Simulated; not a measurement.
Consider the formal exchange of groups at the Si–N bond: `B[SiH2]N=C` + `C[SiH](F)CO` → `B[SiH2][SiH](C)F` + `C=NCO`.

Computed with an electronic-structure code on PBE0-D4/def2-TZVP structures; ΔE is electronic, products minus reactants. CCSD(T)/CBS adds triple-zeta CCSD(T) − MP2 to the extrapolated MP2 energy (def2 sets, frozen cores). DFT in def2-TZVPP. B3LYP here is the variant with VWN-RPA as its local correlation; programs differ in this. One conformer a species, not always the lowest.

Q: Is it downhill or uphill in electronic energy at CCSD(T)/CBS, and by how much? (Best estimate.)

A: the program gave: Uphill: ΔE = +47.4 kJ/mol.

Q: What do these levels give: PBE0-D4, PBE, B3LYP, MP2/def2-TZVPP, CCSD(T)/def2-TZVPP, MP2/CBS(def2)? (Best estimate.)

A: the program gave: PBE0-D4 32.8, PBE 27.6, B3LYP 46.5, MP2/def2-TZVPP 52.7, CCSD(T)/def2-TZVPP 44.8, MP2/CBS(def2) 55.3 kJ/mol.

Largest T1 diagnostic among the species: 0.013.

From PBE to PBE0 (25 % exact exchange), in def2-TZVPP and without D4, ΔE moves by +5.6 kJ/mol. In def2-TZVPP, CCSD(T) changes the Hartree–Fock value by −14.2 kJ/mol (the triples alone add −2.9 kJ/mol) and MP2 changes it by −6.3 kJ/mol.

Wall-clock times of runs on species here (9 to 13 atoms): PBE0-D4/def2-TZVPP single point (4 runs), 2.6 to 3.1 s each; CCSD(T)/def2-TZVPP single point (4 runs), 60 s to 3.6 min each. They ran on 2 to 4 threads of AMD EPYC 7B13 or Arm Neoverse V1. The hosts were shared, and the program was a development build.
